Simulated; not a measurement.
Reactions of C2HBrClF, SMILES `FC=C(Cl)Br`.

Gas-phase electronic energies from the program, PBE0-D4/def2-TZVP geometries. CCSD(T)/CBS adds triple-zeta CCSD(T) − MP2 to the extrapolated MP2 energy (def2 sets, frozen cores). This one scheme is used for every species, atoms too. Double bonds are as drawn, so ΔE can hold a change between cis and trans. No spin–orbit coupling; open shells (•) take unrestricted orbitals. Spin–orbit coupling would lower the free atoms: a little for C, Cl, F; clearly for Br. Bonds to Br are less sure, by a few kJ/mol each and by 10 to 20 or more in all where they break to atoms, as the def2 sets lack core-valence functions. Scalar relativity is left out up to krypton. One conformer a species, not always the lowest.

Order these by ΔE at CCSD(T)/CBS, lowest first. (Best estimate.)
A. `F/C=C(/Cl)Br` + HCl → `Cl/C=C(/Cl)Br` + H–F
B. `F/C=C(/Cl)Br` + H₂ → `F/C=C/Br` + HCl
C. `F/C=C(/Cl)Br` + HCl → `FC=C(Cl)Cl` + HBr
D. `F/C=C(/Cl)Br` + H₂ → `C=C(Cl)Br` + H–F
E. `F/C=C(/Cl)Br` + H–F → `F/C=C(\F)Br` + HCl
F. `F/C=C(/Cl)Br` + `C[SiH3]` → `C[SiH2]/C(Cl)=C\F` + HBr
G. `F/C=C(/Cl)Br` → Br• + 2 C• + Cl• + F• + H•

D (-28.5 kcal/mol), B (-22.9 kcal/mol), F (-19.6 kcal/mol), A (-7.4 kcal/mol), C (+1.6 kcal/mol), E (+7.0 kcal/mol), G (+512.0 kcal/mol).

Largest T1 diagnostic: 0.012, for `C[SiH2]/C(Cl)=C\F`.

Wall times of runs on species here (2 to 12 atoms): PBE0-D4/def2-TZVP relaxation (12 runs), 0.15 to 55 s each on 2 to 4 threads, plus one NVIDIA H100 GPU for one of the runs; PBE0-D4/def2-TZVP vibrational analysis (10 runs), 0.15 to 92 s each on 2 to 4 threads. They ran on various AMD EPYC, Arm Neoverse and Intel Xeon processors (where recorded). Some hosts and some GPUs were shared with other jobs. The program was a development build.
